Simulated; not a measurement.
Species: No V. Configuration: [Rn] 5f11.75 6d0.25 (fractional occupations, a model configuration). Method: Dirac Kohn-Sham, BLYP, spin-unpolarised, spherical densities, point nucleus; open shells fill j = l - 1/2 first; computed with a radial shooting solver on a logarithmic mesh with Libxc functionals.

Normalised radial functions P(r) = r R(r) (large component), r in bohr:

r,6d3/2
0.0009116,0.0000
0.001245,0.0001
0.001688,0.0001
0.002306,0.0003
0.003125,0.0005
0.004269,0.0011
0.005832,0.0021
0.007904,0.0043
0.0108,0.0087
0.01464,0.0172
0.01999,0.0331
0.0271,0.0597
0.03702,0.1006
0.05057,0.1490
0.06854,0.1796
0.09364,0.1480
0.1269,0.0200
0.1734,-0.1669
0.235,-0.2450
0.321,-0.0679
0.4385,0.2575
0.5943,0.3648
0.8119,0.0587
1.1,-0.4298
1.503,-0.7631
2.037,-0.7578
2.783,-0.4968
3.803,-0.2015
5.153,-0.0447
7.04,-0.0042

6d3/2: eigenvalue -37.016 eV, 3 radial nodes at r = 0.131, 0.343, 0.843 bohr, <r> = 2.02 bohr, 90 % of the charge inside 2.97 bohr.

Timing: the calculation behind this took 0.26 s of wall time on one thread (processor not recorded).
